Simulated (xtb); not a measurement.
Here is a job for xtb.
```
$ xtb mol.xyz --gfn 2 --uhf 1 --opt vtight --json

# file mol.xyz
3

O      0.25018381     1.02750657    -0.15190397
O      0.26123013    -0.39991346    -0.16412709
H     -0.58350009    -0.58159316     0.37856319
```

Q: What does this run give for the total energy at the end of the optimisation, dipole moment?

A: 
- total energy at the end of the optimisation: -8.4596 Eh
- dipole moment: 2.99 D
